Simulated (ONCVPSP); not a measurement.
What one change does to a pseudopotential (No, ONCV)

```
Element                 : nobelium (No)
Generator               : ONCVPSP 4.0.1
Type                    : optimised norm-conserving Vanderbilt (ONCV)
Functional              : PBE
Relativity              : scalar-relativistic
Frozen core             : [Xe] 4f14 5d10
Valence charge          : 24
Reference configuration : 5f14 6s2 6p6 7s1.75 7p0.25
Partial waves           : 6s+7s: rc 2.25 bohr, ncon 3, nbas 7, qcut 4.5 1/bohr, 3 projectors, debl 3 Ha; 6p+7p: rc 2.15 bohr, ncon 5, nbas 8, qcut 7.2 1/bohr, 2 projectors; d scattering state at 0.34 Ha: rc 2.00 bohr, ncon 4, nbas 8, qcut 4.5 1/bohr, 2 projectors, debl 2.1 Ha; 5f: rc 1.20 bohr, ncon 4, nbas 8, qcut 16.5 1/bohr, 2 projectors, debl 3.3 Ha
Local potential         : polynomial inside 0.90 bohr (lpopt 5, dvloc0 4 Ha)
Core correction         : Teter function fitted to the true core (icmod 2), fcfact 0.6
```

In the d channel the program set the typed energies aside and used 0.050, 2.150 Ha.

Change: fully relativistic.

Cutoffs: the cutoffs (Ha) at which the residual kinetic energy of the hardest occupied pseudo-wave falls to 1 and 0.1 mHa per electron; they do not see the model core or the augmentation charge, which bear on the density cutoff. Errors are all-electron minus pseudo energies relative to the spin-unpolarised reference configuration.

Q: How do hardness, ghosts and transferability respond?

A: The potential gets neither clearly harder nor softer (90 Ha and 103 Ha → 91 Ha and 104 Ha); both files keep a bound ghost (p, s); of the 3 tests that both files solve, the error grows in 0 and shrinks in 3 by more than 15 % and 0.3 meV (median size 4.2 → 0.8 meV).

| quantity | base | changed |
| --- | --- | --- |
| cutoff, loose | 90 Ha | 91 Ha |
| cutoff, tight | 103 Ha | 104 Ha |
| loose cutoff by channel | s 5.1 Ha, p 18 Ha, f 90 Ha | s 5.0 Ha, p 18 Ha, f 91 Ha |
| bound ghosts | s, p | s, p3/2, p1/2 |
| GHOST(+) flags under 300 eV | d at 73.3 eV | d5/2 at 63.4 eV, d3/2 at 83.7 eV |
| tests with a reliable result | 3 of 4 | 3 of 4 |
| error for 5f14 6s2 6p6 7s2 7p0, meV [ΔE -0.84 → -0.83 eV] | +0.7 | -0.2 |
| error for 5f14 6s2 6p6 7s1 7p0, meV [ΔE 6.04 → 6.08 eV] | -4.2 | +0.8 |
| error for 5f14 6s1 6p6 7s2 7p0, meV [ΔE 69.18 → 68.83 eV] | -294 | -188 |
| s: phases at 2.29 bohr within 0.05 rad from the reference energy up to (Ha; the scan ends near 5) | to the end of the scan | to the end of the scan |
| rms error of d²Exc/dni dnj with the model core, mHa | 1.47 | 2.37 |

 A true bound ghost makes a file unfit for plane-wave use even where its test errors are small: the radial tests pick states by their node count and pass the ghost by.

Of two timed runs behind this, the shorter needed 8 s of wall time and the longer 12 s, on one thread (processor not recorded).
